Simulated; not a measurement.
Input (CCSD(T)/def2-SVPD):

Input:
```yaml
crystal:
  periodic: [false, false, false]
  atoms:
    - {symbol: Be, position_ang: [-0.28147422, 0.00597278, 0.16614737]}
    - {symbol: H, position_ang: [0.98409984, -0.59325155, 0.40208507]}
    - {symbol: H, position_ang: [0.14179705, 0.56936044, -1.06667454]}
basis:
  gaussian:
    orbitals: def2-SVPD
total_charge: 1
magnetization: {spin_polarized: true, initial_magnetization: 1}
correlation: {method: ccsd_t, electrons: outside_noble_gas}
output: {forces: true}
```

Output:

```
Functional definition: HF
integrals: 0.01 GiB planned
312 factors; integrals over basis functions are off by at most 3.9e-4 eV
mean field: 0.04 GiB planned
mean field evaluation 1: about -417.1141 eV, gradient 6.1e0 eV
mean field evaluation 2: about -417.1344 eV, gradient 6.1e0 eV
mean field evaluation 4: about -417.6974 eV, gradient 4.0e-1 eV
mean field evaluation 8: about -417.7010 eV, gradient 1.3e-3 eV
mean field evaluation 16: about -417.7010 eV, gradient 7.7e-6 eV
mean field evaluation 32: about -414.3227 eV, gradient 1.7e-2 eV
mean field -417.70099158 eV, -15.3502283128 hartree, gradient 7.7e-6 eV, S^2 0.784569; 1 other end points of the search recorded, 0 dependent functions left out
determinant -417.70099158 eV, -15.3502283128 hartree, with singles and doubles -418.82700504 eV, -15.3916085442 hartree
determinant -414.32266837 eV, -15.2260772247 hartree, with singles and doubles -415.67857948 eV, -15.2759060388 hartree
1 core orbitals not correlated
reference -417.70099158 eV, -15.3502283128 hartree; 2, 1 occupied and 25, 26 virtual orbitals, 312 factors
densities: 0.07 GiB planned
second order -0.76171224 eV of doubles, -0.00000000 eV of singles
coupled cluster: 0.06 GiB planned
cycle   1  -1.09964192 eV  change   -4.0e-2 eV  update   1.8e-2
cycle   2  -1.10441663 eV  change   -4.8e-3 eV  update   7.7e-3
cycle   3  -1.11116004 eV  change   -6.7e-3 eV  update   3.9e-3
cycle   4  -1.11448030 eV  change   -3.3e-3 eV  update   1.9e-3
cycle   5  -1.11459797 eV  change   -1.2e-4 eV  update   7.0e-4
cycle   6  -1.11440194 eV  change    2.0e-4 eV  update   2.1e-4
cycle   7  -1.11436044 eV  change    4.1e-5 eV  update   4.9e-5
cycle   8  -1.11435237 eV  change    8.1e-6 eV  update   1.3e-5
cycle   9  -1.11435224 eV  change    1.3e-7 eV  update   4.3e-6
cycle  10  -1.11435282 eV  change   -5.8e-7 eV  update   1.2e-6
cycle  11  -1.11435285 eV  change   -3.2e-8 eV  update   3.6e-7
perturbative correction -0.00864783 eV, -0.0003178018 hartree
the calculation of the forces begins
Total energy: -418.82399226 eV, -15.3914978265 hartree
Atom 0 at    -0.281474     0.005973     0.166147 Å, force    -0.118622     0.002517     0.070020 eV/Å
Atom 1 at     0.984100    -0.593252     0.402085 Å, force     0.052170     0.008598    -0.047462 eV/Å
Atom 2 at     0.141797     0.569360    -1.066675 Å, force     0.066452    -0.011115    -0.022558 eV/Å
Dipole moment:    -0.465257     0.009873     0.274630 e Å
```
